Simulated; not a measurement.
Th III, 88 electrons, occupied as [Hg] 5f1 6p5.75 6d1 7d0.25 (fractional occupations, a model configuration). Method: scalar-relativistic Kohn-Sham, PBEsol, spin-polarised, spherical densities, finite nucleus; open shells are filled with parallel spins first (spin-orbit coupling, left out, can overturn this in heavy ions); Fermi nuclear charge, rms radius 5.7848 fm; computed with a radial shooting solver on a logarithmic mesh with Libxc functionals.

X-ray form factor f0, the Fourier transform of the density (f0(0) = 88):

sin(theta)/lambda (1/angstrom),f0 (electrons)
0.05,86.749
0.1,83.717
0.15,79.707
0.2,75.307
0.25,71.000
0.3,67.015
0.4,60.101
0.5,54.251
0.6,49.131
0.8,40.720
1,34.357
1.25,28.224
1.5,23.383
2,17.045

The calculation behind this took 0.34 s on one thread (processor not recorded).
